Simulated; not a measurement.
Program: an electronic-structure code.

Input file:

```yaml
accuracy: low
crystal:
  lattice:
    - [6.87, 0.0, 0.0]
    - [3.435, 5.949595, 0.0]
    - [0.0, 0.0, 17.58843]
  atoms:
    - { symbol: Be, position: [0.0, 0.0, 0.0568556] }
    - { symbol: Be, position: [0.3333333, 0.0, 0.0568556] }
    - { symbol: Be, position: [0.6666667, 0.0, 0.0568556] }
    - { symbol: Be, position: [0.0, 0.3333333, 0.0568556] }
    - { symbol: Be, position: [0.3333333, 0.3333333, 0.0568556] }
    - { symbol: Be, position: [0.6666667, 0.3333333, 0.0568556] }
    - { symbol: Be, position: [0.0, 0.6666667, 0.0568556] }
    - { symbol: Be, position: [0.3333333, 0.6666667, 0.0568556] }
    - { symbol: Be, position: [0.6666667, 0.6666667, 0.0568556] }
    - { symbol: Be, position: [-0.1111111, 0.2222222, 0.1588667] }
    - { symbol: Be, position: [0.2222222, 0.2222222, 0.1588667] }
    - { symbol: Be, position: [0.5555556, 0.2222222, 0.1588667] }
    - { symbol: Be, position: [-0.1111111, 0.5555556, 0.1588667] }
    - { symbol: Be, position: [0.2222222, 0.5555556, 0.1588667] }
    - { symbol: Be, position: [0.5555556, 0.5555556, 0.1588667] }
    - { symbol: Be, position: [-0.1111111, 0.8888889, 0.1588667] }
    - { symbol: Be, position: [0.2222222, 0.8888889, 0.1588667] }
    - { symbol: Be, position: [0.5555556, 0.8888889, 0.1588667] }
    - { symbol: Be, position: [0.0, 0.0, 0.2608777] }
    - { symbol: Be, position: [0.3333333, 0.0, 0.2608777] }
    - { symbol: Be, position: [0.6666667, 0.0, 0.2608777] }
    - { symbol: Be, position: [0.0, 0.3333333, 0.2608777] }
    - { symbol: Be, position: [0.3333333, 0.3333333, 0.2608777] }
    - { symbol: Be, position: [0.6666667, 0.3333333, 0.2608777] }
    - { symbol: Be, position: [0.0, 0.6666667, 0.2608777] }
    - { symbol: Be, position: [0.3333333, 0.6666667, 0.2608777] }
    - { symbol: Be, position: [0.6666667, 0.6666667, 0.2608777] }
    - { symbol: "N", position: [0.892046, 0.2394417, 0.4744927] }
    - { symbol: H, position: [0.7597872, 0.2845728, 0.508606] }
    - { symbol: H, position: [1.0243047, 0.1943107, 0.508606] }
basis:
  ecutwfc: 420.0
kpoints:
  mp_grid: { grid: [2, 2, 1] }
hamiltonian:
  xc: lda
scf:
  occupations: { method: fermi_dirac, width: 0.1 }
  lower_state_search: "off"
  max_iter: 5
md:
  timestep: 0.75
  n_steps: 25
  ensemble: nve
  initial_velocities: zero
  seed: 498328
  initial_site_velocities:
    - { site: 27, velocity: [0.0, 0.0, -0.010974] }
    - { site: 28, velocity: [0.0, 0.0, -0.010974] }
    - { site: 29, velocity: [0.0, 0.0, -0.010974] }
  constraints: [{ sites: [0, 1, 2, 3, 4, 5, 6, 7, 8] }]
```

Command:

```bash
$ dft run input.yaml --threads 1 --pin off --max-ram 3072MiB --backend cpu --events-out ev --progress --plain --runs-dir out
```

Q: What happens when this is run?

A: The run did not converge.

```
[...]
Error: did not converge after 5 iterations: dr2 = 6.11e0 (threshold 3.00e-8), under the density mixer `msr1`, which `scf.mixing.algorithm: auto` chose by the deck's other keys (type `scf.mixing.algorithm: msr1` to keep it); raise `scf.max_iter`, which need not help a stalled SCF, or adjust the mixing (`scf.mixing`) or, under a smearing, its width (`scf.occupations.width`, in either direction: another width is another result); the deck sets no `scf.convergence.dr2_threshold`, so that threshold …
```

Run time: the LDA dynamics run behind this (30 atoms in its input) lasted 2.7 s of wall time on one thread of AMD EPYC 9R45 (Zen 5), with a peak memory of 0.69 GiB. The host was shared, and the program was a development build.
